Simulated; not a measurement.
Species: At49+. Configuration: [Kr].

All-electron calculation, scalar-relativistic Kohn-Sham, r2SCAN, spin-polarised, spherical densities, finite nucleus; meta-GGA in the generalised Kohn-Sham scheme; Fermi nuclear charge, rms radius 5.5391 fm. Program: a radial shooting solver on a logarithmic mesh with Libxc functionals.

Energy parts (eV):
| part | energy |
|---|---|
| total | -575299.87 |
| kinetic | 663343.87 |
| electron-nucleus | -1342289.52 |
| Hartree | 112067.69 |
| exchange-correlation | -8421.91 |

Orbitals (lengths in bohr, moments of r in powers of bohr; <r^-3> diverges for s and p1/2; r(max) is where P^2 peaks):
orbital  occ.  eigenvalue (eV)       <r^4>  <1/r>    r(max)  <r^-3>
1s          2        -98521.23   2.957e-07  107.2  0.009301       -
2s          2        -19973.71  0.00004177  25.25   0.05429       -
2p          6        -17372.38  0.00003549  21.88   0.04553   34250
3s          2        -6711.001    0.001398  9.497    0.1522       -
3p          6        -5964.545    0.001554  8.532    0.1527    8362
3d         10        -5259.402    0.001156  7.971    0.1243   991.9
4s          2        -3149.379     0.02042  4.569    0.3237       -
4p          6        -2871.407     0.02411  4.202    0.3361    2780
4d          0        -2589.373     0.02445  3.938    0.3293   326.3
5s          0        -1800.693      0.1616  2.684    0.5735       -

The highest occupied level is 4p at -2871.4 eV. The density falls to 0.001 e/bohr^3 at r = 0.88 bohr. The electron density at the nucleus is 3.81e+06 e/bohr^3 (large components only). For comparison, the ionisation energy in NIST's Atomic Spectra Database is 2841 eV (theoretical). In exact Kohn-Sham theory the highest level is minus the ionisation energy, but local and semilocal functionals leave it too shallow, through self-interaction and a potential that decays too fast; potentials with the right tail come closer.

Beside tabulated values, note that scalar-relativistic runs lack spin-orbit coupling.

Timing: the calculation behind this took 0.14 s of wall time on one thread (processor not recorded).
